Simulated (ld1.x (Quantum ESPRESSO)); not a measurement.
# Lu (Z = 71) PAW: all-electron and pseudo phase curves

ld1.x (Quantum ESPRESSO) 7.5 input, shortened:

```
&input
   title='Lu', zed=71., rel=1, dft='PZ', iswitch=3,
   config='[Xe] 4f14 5d1 6s2 6p0'
 /
 &inputp
   pseudotype=3, lpaw=.true., tm=.true., lloc=-2, rcloc=0.70,
   nlcc=.true., new_core_ps=.true., rcore=0.35,
   which_augfun='PSQ', rmatch_augfun_nc=.true.
 /
8
5S  1  0   2.00   0.00  1.50  1.90  0.0
6S  2  0   2.00   0.00  1.50  1.90  0.0
5P  2  1   6.00   0.00  2.20  2.85  0.0
6P  3  1   0.00   0.00  2.20  2.85  0.0
5D  3  2   1.00   0.00  2.65  2.85  0.0
5D  3  2   0.00   0.35  2.65  2.85  0.0
4F  4  3  14.00   0.00  0.65  0.70  0.0
4F  4  3   0.00  -0.20  0.65  0.70  0.0
 &test
   configts(1)='4f14 5s2 5p6 5d1 6s2 6p0'
 /
```

The phase is arctan(r·u′/u) with u = r·R(r), unwrapped; energies in Ry, scanned from -6 to 5 Ry. A pole is an energy at which the radial function vanishes at the test radius. The pseudo phase is shifted by a multiple of π to meet the all-electron one at the reference energy, and phase errors are pseudo minus all-electron; the curves can meet again beyond the range given. Levels narrower than the energy grid can be missing from the lists of poles. Where the grid stepped over a known ghost or core level, its pole and its step of π were put in at the level’s energy.

**Question.** For each channel, where are the poles, and over which energies does the pseudopotential scatter like the atom?

**Answer.**

| channel | radius (bohr) | reference energy (Ry) | poles, all-electron | poles, pseudo | unbroken range about the reference energy with phases within 0.05 rad | phase error 1 Ry above the reference energy (rad) |
| --- | --- | --- | --- | --- | --- | --- |
| s | 3.10 | -0.35 | -4.48, 1.35 | -4.48, 1.36 | below 3.7 | +0.001 |
| p | 3.10 | -0.10 | -2.28, 2.60 | -2.28 | -2.4 to 0.1 | +1.315 |
| d | 3.10 | -0.14 | 0.38, 4.85 | -4.78, 0.38, 4.89 | above -4.8 | -0.000 |
| f | 3.10 | -0.72 | -0.71, 3.05 | -0.71, 3.05 | the whole range | -0.000 |

Note: ghost state, extra bound levels that the all-electron valence spectrum of the same l lacks: d at -65.1 eV (s, p not tested). A true bound ghost makes a file unfit for plane-wave use. Its overlap operator is not positive definite in a basis up to 400 Ry (lowest eigenvalue s -0.02, p -1.72), so the file is unfit for use: the generalised eigenproblem breaks down once the basis is large enough, and its test numbers describe a broken file.

Phases in the p channel:

| E (Ry) | all-electron | pseudo |
| --- | --- | --- |
| -6.00 | 1.432 | 1.435 |
| -5.74 | 1.428 | 1.431 |
| -5.48 | 1.424 | 1.428 |
| -5.22 | 1.420 | 1.424 |
| -4.96 | 1.415 | 1.420 |
| -4.70 | 1.410 | 1.416 |
| -4.44 | 1.404 | 1.411 |
| -4.18 | 1.398 | 1.405 |
| -3.92 | 1.390 | 1.399 |
| -3.66 | 1.381 | 1.391 |
| -3.40 | 1.370 | 1.382 |
| -3.14 | 1.355 | 1.369 |
| -2.88 | 1.331 | 1.349 |
| -2.62 | 1.274 | 1.298 |
| -2.36 | -0.975 | -0.961 |
| -2.10 | -1.726 | -1.709 |
| -1.84 | -1.780 | -1.756 |
| -1.58 | -1.814 | -1.783 |
| -1.32 | -1.847 | -1.809 |
| -1.06 | -1.885 | -1.842 |
| -0.80 | -1.936 | -1.890 |
| -0.54 | -2.008 | -1.969 |
| -0.28 | -2.121 | -2.106 |
| -0.02 | -2.323 | -2.317 |
| 0.24 | -2.735 | -2.532 |
| 0.50 | -3.441 | -2.680 |
| 0.76 | -4.015 | -2.801 |
| 1.02 | -4.302 | -2.958 |
| 1.28 | -4.451 | -3.180 |
| 1.54 | -4.541 | -3.454 |
| 1.80 | -4.602 | -3.727 |
| 2.06 | -4.646 | -3.954 |
| 2.32 | -4.681 | -4.125 |
| 2.58 | -4.710 | -4.250 |
| 2.84 | -4.736 | -4.340 |
| 3.10 | -4.760 | -4.409 |
| 3.36 | -4.784 | -4.461 |
| 3.62 | -4.809 | -4.502 |
| 3.88 | -4.836 | -4.535 |
| 4.14 | -4.868 | -4.563 |
| 4.40 | -4.907 | -4.586 |
| 4.66 | -4.960 | -4.606 |
| 4.92 | -5.038 | -4.623 |

Run time: the run behind this needed 4.4 s on one thread (processor not recorded).
